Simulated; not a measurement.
CH7AlGeSi can be A, `C[SiH]1[AlH][GeH2]1`, or B, `[GeH3][Al]1[CH2][SiH2]1`.

Computed with an electronic-structure code on PBE0-D4/def2-TZVP structures; ΔE is electronic, products minus reactants. CBS: MP2 limit from def2 TZ/QZ plus the TZ coupled-cluster correction, frozen cores. DFT in def2-TZVPP. B3LYP here is the variant with VWN-RPA as its local correlation; programs differ in this. For Ge outer-core shells are correlated without core-valence functions, which leaves a few kJ/mol of doubt a bond. Scalar relativity is left out up to krypton.

Task: Which isomer does CCSD(T)/CBS put lower? Give the gap. (Estimate.)

Result: Computed: A, by 9.9 kcal/mol.

Task: Give E(B) − E(A) in kcal/mol with CCSD(T)/def2-TZVPP, HF/def2-TZVPP, B3LYP, ωB97M-V, MP2/def2-TZVPP, B2PLYP, PBE-D4. (Estimate.)

Result: Computed: CCSD(T)/def2-TZVPP 8.9, HF/def2-TZVPP 7.3, B3LYP 8.6, ωB97M-V 8.8, MP2/def2-TZVPP 9.2, B2PLYP 8.8, PBE-D4 11.2. None reverses the order clearly.

Largest T1 diagnostic: 0.013.

In def2-TZVPP, CCSD(T) changes the Hartree–Fock value by +1.6 kcal/mol (the triples alone add +0.5 kcal/mol) and MP2 changes it by +1.9 kcal/mol. The D4 term adds +0.7 kcal/mol with B3LYP and +0.4 kcal/mol with PBE0; it sums over pairs of atoms, weighted by their polarisabilities, and B3LYP, whose exchange is more repulsive, gets the larger term.

Wall times of runs on species here (11 atoms): PBE-D4/def2-TZVPP single point (2 runs), 3 s each; PBE0-D4/def2-TZVPP single point (2 runs), 3.9 to 4.5 s each; wB97M-V/def2-TZVPP single point (2 runs), 16 to 17 s each; PBE0-D4/def2-TZVP relaxation (2 runs), 36 to 66 s each; CCSD(T)/def2-TZVPP single point (2 runs), 2.5 to 3 min each. They ran on 4 threads of Arm Neoverse V1. The hosts were shared, and the program was a development build.
